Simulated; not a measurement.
`C[O][Zn][Cl]` + H–F → `[F][Zn][Cl]` + CH₃OH at 500 K and 1 bar (ligand exchange at a Zn–O bond).

Calculated with an electronic-structure code (gas phase, PBE0-D4/def2-TZVP geometries, no zero-point term in ΔE). CCSD(T)/CBS adds triple-zeta CCSD(T) − MP2 to the extrapolated MP2 energy (def2 sets, frozen cores). This one scheme is used for every species. Scalar relativity is left out up to krypton. One conformer a species, not always the lowest.

```csv
species,CCSD(T)/CBS energy (Eh),H − E (kJ/mol),S (J/(mol·K))
`C[O][Zn][Cl]`,-2353.24457,147.8,380.2
H–F,-100.39570,39.4,188.7
`[F][Zn][Cl]`,-2338.03728,33.1,300.1
CH₃OH,-115.61712,157.0,265.4
```

H − E and S are ideal-gas, rigid-rotor, harmonic terms from PBE0-D4/def2-TZVP, for one conformer and one mirror image of each species. 1 Eh = 2625.50 kJ/mol, R = 8.31446 J/(mol·K).

Task: By hand: ΔE, ΔH, ΔS and ΔG.

Result: ΔE = (-2338.03728) + (-115.61712) − (-2353.24457) − (-100.39570) = -0.01413 Eh = -37.1 kJ/mol. Δ(H − E) = 33.1 + 157.0 − 147.8 − 39.4 = 2.9, so ΔH = -34.2 kJ/mol. ΔS = 300.1 + 265.4 − 380.2 − 188.7 = -3.4 J/(mol·K). ΔG = -34.2 − 500 × (-3.4)/1000 = -32.5 kJ/mol.

Task: By hand: the equilibrium constant, and the temperature at which ΔG would vanish if ΔH and ΔS stayed fixed.

Result: log₁₀ K = −ΔG/(RT ln 10) = 3.4. ΔG = 0 at ΔH/ΔS = 10059 K, far beyond where these terms or the molecules hold.

The number of gas molecules stays the same, so ΔS is small and ΔH decides. A doubt of 5 kJ/mol in ΔE shifts log₁₀ K by 0.5 here. Other conformers and mirror images would add mixing entropy, several J/(mol·K) or more a flexible species. These are equilibria of isolated gas molecules and say nothing of rates. Largest T1 diagnostic: 0.016 (customary marks: 0.02 for closed shells, 0.045 for open ones).

Wall times of runs on species here (2 to 7 atoms): PBE0-D4/def2-TZVP relaxation (4 runs), 0.76 to 25 s each; PBE0-D4/def2-TZVP vibrational analysis (4 runs), 1.2 to 68 s each. They ran on 2 to 4 threads of AMD EPYC 7R43 or Arm Neoverse V1 (where recorded). Some hosts were shared, so the times are rough. The program was a development build.
